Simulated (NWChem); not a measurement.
```json
[
 {"": "A", "SMILES": "FC=C(Cl)Cl", "formula": "C2HCl2F", "geometry optimised at": "B3LYP/6-31G* (spherical d)"},
 {"": "B", "SMILES": "CC(C)[O][Al]([CH3])[CH3]", "formula": "C5H13AlO", "geometry optimised at": "PBE-D3(BJ)/def2-SVP"},
 {"": "C", "SMILES": "F[SiH2]C(F)F", "formula": "CH3F3Si", "geometry optimised at": "PBE0/def2-SVP"},
 {"": "D", "SMILES": "[O]=[Ta]([OH])([F])[F]", "formula": "TaHO2F2", "geometry optimised at": "PBE0/def2-SVP"}
]
```

Task: Rank by dipole moment, lowest first, as NWChem gives it at TPSS/def2-SVP; def2 core potentials past Kr. Flexible species stand in one conformer each, which need not be the lowest.

Result: B (0.49 D), A (1.12 D), C (2.42 D), D (2.67 D)
